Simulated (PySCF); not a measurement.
HIOPb (SMILES [OH][Pb][I]), singlet, at a GFN2-xTB geometry (such geometries of metal compounds can be far from the true shape) (core potentials on I, Pb).

The PySCF input:
```python
from pyscf import gto, scf, dft

mol = gto.M(
    atom='''
Pb   -0.63691131   -0.49694084    0.57309406
I     1.00670056    1.16805795   -0.80370843
O    -0.08781197   -2.25329230   -0.50415124
H    -0.42590616   -3.13158433   -0.36395649
''',
    basis='def2-svpd',
    ecp={'I': 'def2-svpd', 'Pb': 'def2-svpd'},
    verbose=4,
    max_memory=1800,
)

mf = dft.RKS(mol)
mf.xc = 'b3lyp'
mf = mf.density_fit(auxbasis='def2-universal-jkfit')
mf.kernel()
```

Q: What is the computed HOMO energy (PySCF with DF-B3LYP/def2-SVPD)?

A: -7.05 eV

Q: What total energy does DF-B3LYP/def2-SVPD give?

A: -566.585745 Ha

Q: Give the HOMO-LUMO gap at the level DF-B3LYP/def2-SVPD.

A: 4.12 eV

Q: What is the computed nuclear repulsion energy (DF-B3LYP/def2-SVPD)?

A: 191.7593 Eh

Q: Estimate the dipole moment that DF-B3LYP/def2-SVPD returns for this input.

A: 4.17 D
